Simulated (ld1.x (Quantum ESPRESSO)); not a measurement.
# Configuration tests for Tc (PAW)

technetium (Tc), PAW, made with ld1.x (Quantum ESPRESSO) 7.5 (LDA (PZ), scalar-relativistic). Core [Ar] 3d10, reference 4s2 4p6 4d5 5s1.5 5p0 (charge +0.5). Waves: 4s (bound): rcut 1.70, rcutus 1.90 bohr; 5s (bound): rcut 1.70, rcutus 1.90 bohr; 4p (bound): rcut 1.55, rcutus 2.05 bohr; 5p (bound, empty): rcut 1.55, rcutus 2.05 bohr; 4d (bound): rcut 1.20, rcutus 1.40 bohr; 4d channel at 3.6 Ry: rcut 1.20, rcutus 1.40 bohr. Local part: all-electron potential smoothed inside 1.75 bohr (lloc = -1). Core correction: Bessel-smoothed model core, default radius (core density twice the valence density). Augmentation charge: BESSEL, radius 0.90 bohr.

Energies are relative to the spin-unpolarised reference configuration 4s2 4p6 4d5 5s1.5 5p0; without spin polarisation the order of configurations can differ from experiment. Not all tests gave a result: test run stopped at test 5 of 9 (negative norm?).

Its overlap operator is not positive definite in a basis up to 400 Ry (lowest eigenvalue p -1.48), so the file is unfit for use: the generalised eigenproblem breaks down once the basis is large enough, and its test numbers describe a broken file.

```csv
valence configuration,charge,ΔE all-electron (eV),error AE − PS (meV)
4s2 4p6 4d5 5s2 5p0,0,-3.407,+1.0
4s2 4p6 4d5 5s1 5p0,+1,5.024,-0.6
4s2 4p6 4d5 5s0 5p0,+2,20.227,-5.4
4s2 4p6 4d4 5s2 5p1,0,3.195,+16
```

Levels in the configuration 4s2 4p6 4d5 5s2 5p0:

| level | all-electron (eV) | pseudo (eV) |
| --- | --- | --- |
| 4s | -73.388 | -73.386 |
| 4p | -45.397 | -45.390 |
| 4d | -6.812 | -6.810 |
| 5s | -5.266 | -5.267 |

The ghost test of this file was not conclusive.

Timing: the calculation behind this took 2.4 s of wall time on one thread (processor not recorded).
